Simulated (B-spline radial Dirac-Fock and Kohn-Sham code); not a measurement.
Auger decay of the 3p3/2 hole in Np

System: atomic neptunium, [Rn] 5f4 6d1 7s2.

Calculated with a radial finite-basis atomic code, using independent-particle radiative and Coulomb Auger rates from relativistic LDA hole-state orbitals, with Dirac-Fock energies. Kinetic energies are configuration averages from the vacuum level; the two-hole energies are estimated from single-hole states.

```tsv
transition	kinetic energy (eV)	width (meV)	share (%)
M3-M4N6	126.6	184	1.7
M3-M4N7	136.6	265	2.4
M3-M5N6	309.5	2720	25.2
M3-M5N7	323.3	3320	30.6
M3-M4O3	346.9	137	1.3
M3-M5O1	402.3	304	2.8
M3-M5O2	471.8	322	3.0
M3-M5O3	532.2	332	3.1
M3-M5O4	637.5	110	1.0
M3-M5O5	647.0	163	1.5
M3-N3N3	2218.3	133	1.2
M3-N3N4	2490.1	201	1.9
M3-N3N5	2538.4	259	2.4
M3-N3N6	2893.6	198	1.8
M3-N3N7	2906.1	225	2.1
M3-N6N7	3580.1	235	2.2
```

Coster-Kronig rates are the weakest part of this model and often come out 1.5 to 2.5 times too large. The listed channels hold 84 % of the non-radiative rate. Summed by principal shells, of 10.8 eV in all: MMN 59.9 %, MNN 17.9 %, MMO 15.1 %, MNO 4.2 %, MMP 1.9 %, MNP 0.4 %.
